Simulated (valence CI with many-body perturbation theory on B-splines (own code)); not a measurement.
Bk63+: electric-dipole lines

Method: relativistic CI+MBPT: six valence electrons over a frozen Dirac-Fock core [Ar] 3d10, radial functions for each j: 9 s, 9 p, 8 d, 6 f, 3 g, 1 h, with the one-electron correlation potential Σ1, the two-electron term Σ2, the three-electron term Σ3, Breit, model QED; selected CI, second order for the rest, scaled by the run's own slope (own B-spline code, finite nucleus).

No measured spectrum was set against this ion. As an estimate, large intervals hold to a few tenths of a per cent, small ones and those within an open d or f shell to about a per cent. Among the levels kept, up to 690 cm⁻¹ of a level comes from second order outside the variational space, and about a tenth of that is noise between levels of different J, which matters for small intervals.

Lines 151 to 184 of 184 in falling wavelength, among levels below 700.12 eV, chosen from the strongest by gf and those to the six lowest levels. Wavelengths and rates use the calculated energies. Electric multipoles are in the length gauge with retardation, E1 and E2 with the static RPA response of the core. Weak lines are less certain than strong ones. Lines between different terms over intervals too small for the method are left out, as are lines whose strength nearly cancels. The highest levels of a list are the least certain.

Levels are named by their leading jj configuration (3d3/2^4 stands for four electrons in 3d with j = 3/2), which in mixed levels can hold well under half, so a name can repeat and another be missing. Letters in brackets count levels of one name in rising energy.

```tsv
λ vac (Å)	Upper	Lower	A (s⁻¹)	S (a.u.)
35.13	(4s^2 4p1/2^2 4p3/2 4f5/2) J=3	(4s^2 4p1/2^2 4p3/2 4d3/2) J=3	5.44e+10	8.15e-03
34.64	(4s^2 4p1/2^2 4p3/2 4f5/2) J=2	(4s^2 4p1/2^2 4p3/2 4d3/2) J=3	4.06e+10	4.16e-03
34.60	(4s^2 4p1/2^2 4p3/2 4f5/2) J=2	(4s^2 4p1/2^2 4p3/2 4d3/2) J=1	7.23e+11	7.39e-02
34.53	(4s^2 4p1/2^2 4p3/2 4f5/2) J=3	(4s^2 4p1/2^2 4p3/2 4d3/2) J=2	1.01e+12	1.43e-01
34.36	(4s^2 4p1/2^2 4p3/2 4f5/2) J=1	(4s^2 4p1/2^2 4p3/2 4d3/2) J=1	3.54e+11	2.12e-02
34.24	(4s^2 4p1/2^2 4p3/2 4f5/2) J=1	(4s^2 4p1/2^2 4p3/2 4d3/2) J=0	3.98e+11	2.37e-02
34.05	(4s^2 4p1/2^2 4p3/2 4f5/2) J=2	(4s^2 4p1/2^2 4p3/2 4d3/2) J=2	1.42e+11	1.38e-02
33.97	(4s^2 4p1/2^2 4p3/2 4f5/2) J=4	(4s^2 4p1/2^2 4p3/2 4d3/2) J=3	1.56e+12	2.72e-01
33.82	(4s^2 4p1/2^2 4p3/2 4f5/2) J=1	(4s^2 4p1/2^2 4p3/2 4d3/2) J=2	4.66e+10	2.67e-03
32.40	(4s^2 4p1/2^2 4p3/2 4f7/2) J=3	(4s^2 4p1/2^2 4p3/2 4d3/2) J=3	5.83e+09	6.85e-04
32.30	(4s^2 4p1/2^2 4p3/2 4f7/2) J=4	(4s^2 4p1/2^2 4p3/2 4d3/2) J=3	2.79e+11	4.17e-02
31.89	(4s^2 4p1/2^2 4p3/2 4f7/2) J=3	(4s^2 4p1/2^2 4p3/2 4d3/2) J=2	6.92e+09	7.75e-04
31.50	(4s^2 4p1/2^2 4p3/2 4f7/2) J=2	(4s^2 4p1/2^2 4p3/2 4d3/2) J=3	6.85e+09	5.28e-04
31.47	(4s^2 4p1/2^2 4p3/2 4f7/2) J=2	(4s^2 4p1/2^2 4p3/2 4d3/2) J=1	5.24e+09	4.03e-04
31.02	(4s^2 4p1/2^2 4p3/2 4f7/2) J=2	(4s^2 4p1/2^2 4p3/2 4d3/2) J=2	1.31e+09	9.67e-05
28.95	(4s^2 4p1/2^2 4d5/2^2) J=4	(4s^2 4p1/2^2 4p3/2 4d3/2) J=3	1.35e+10	1.45e-03
28.80	(4s^2 4p1/2^2 4d5/2^2) J=2	(4s^2 4p1/2^2 4p3/2 4d3/2) J=3	5.95e+08	3.51e-05
28.77	(4s^2 4p1/2^2 4d5/2^2) J=2	(4s^2 4p1/2^2 4p3/2 4d3/2) J=1	1.03e+05	6.03e-09
28.39	(4s^2 4p1/2^2 4d5/2^2) J=2	(4s^2 4p1/2^2 4p3/2 4d3/2) J=2	7.70e+08	4.35e-05
28.01	(4s^2 4p1/2^2 4d5/2^2) J=0	(4s^2 4p1/2^2 4p3/2 4d3/2) J=1	3.49e+08	3.78e-06
21.44	(4s 4p1/2^2 4p3/2^3) J=2	(4s^2 4p1/2^2 4p3/2^2) J=2	3.02e+12	7.34e-02
21.24	(4s 4p1/2^2 4p3/2^3) J=1	(4s^2 4p1/2^2 4p3/2^2) J=0	1.78e+12	2.52e-02
20.78	(4s 4p1/2^2 4p3/2^3) J=1	(4s^2 4p1/2^2 4p3/2^2) J=2	3.92e+12	5.20e-02
19.78	(4s^2 4p1/2 4p3/2^2 4d3/2) J=1 [a]	(4s^2 4p1/2^2 4p3/2^2) J=0	1.59e+11	1.82e-03
19.38	(4s^2 4p1/2 4p3/2^2 4d3/2) J=2 [a]	(4s^2 4p1/2^2 4p3/2^2) J=2	8.58e+09	1.54e-04
19.37	(4s^2 4p1/2 4p3/2^2 4d3/2) J=1 [a]	(4s^2 4p1/2^2 4p3/2^2) J=2	3.39e+11	3.65e-03
19.21	(4s^2 4p1/2 4p3/2^2 4d3/2) J=3 [a]	(4s^2 4p1/2^2 4p3/2^2) J=2	1.34e+11	3.28e-03
18.80	(4s^2 4p1/2 4p3/2^2 4d3/2) J=2 [b]	(4s^2 4p1/2^2 4p3/2^2) J=2	5.35e+11	8.77e-03
18.69	(4s^2 4p1/2 4p3/2^2 4d3/2) J=1 [b]	(4s^2 4p1/2^2 4p3/2^2) J=0	1.21e+11	1.17e-03
18.47	(4s^2 4p1/2 4p3/2^2 4d3/2) J=3 [b]	(4s^2 4p1/2^2 4p3/2^2) J=2	1.03e+13	2.25e-01
18.41	(4s^2 4p1/2 4p3/2^2 4d3/2) J=1 [c]	(4s^2 4p1/2^2 4p3/2^2) J=0	1.22e+13	1.13e-01
18.40	(4s^2 4p1/2 4p3/2^2 4d3/2) J=2 [c]	(4s^2 4p1/2^2 4p3/2^2) J=2	1.24e+13	1.90e-01
18.33	(4s^2 4p1/2 4p3/2^2 4d3/2) J=1 [b]	(4s^2 4p1/2^2 4p3/2^2) J=2	1.47e+13	1.34e-01
18.06	(4s^2 4p1/2 4p3/2^2 4d3/2) J=1 [c]	(4s^2 4p1/2^2 4p3/2^2) J=2	3.45e+11	3.01e-03
```

Cost: the calculation behind this took 12 min (wall time) on one thread of Intel Xeon at 2.3 GHz. The host was shared with other jobs.
